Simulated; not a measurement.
A geometry optimisation was started from the structure below. OsO, multiplicity 7.

```xyz
2

Os    -0.0074     0.0199    -0.9449
O      0.0074    -0.0199     0.9449
```
Charge 0, spin multiplicity 7.

Task: What does the optimisation end at, by B3LYP (VWN5)/def2-TZVP with def2 ECPs, unrestricted?

Result: After 4 energy evaluations the energy has fallen by 0.033 eV and the intended bonds are there. The end point (C∞v): minimum.

Final geometry:
Distances (Å): Os1–O2 1.841.

At this level the state lies 1.79 eV above the end found at multiplicity 5. At the end point <S²> = 12.01. Spin–orbit coupling is left out, which matters for heavy atoms. Bonds are judged by distance (1.2 times the sum of covalent radii, 1.32 for bridging hydrogen, 1.5 where pieces are held stiffly; atoms across a flat four-ring of two O, N, S or halogen bridges, and doubly bridged s-block atoms, are not joined).
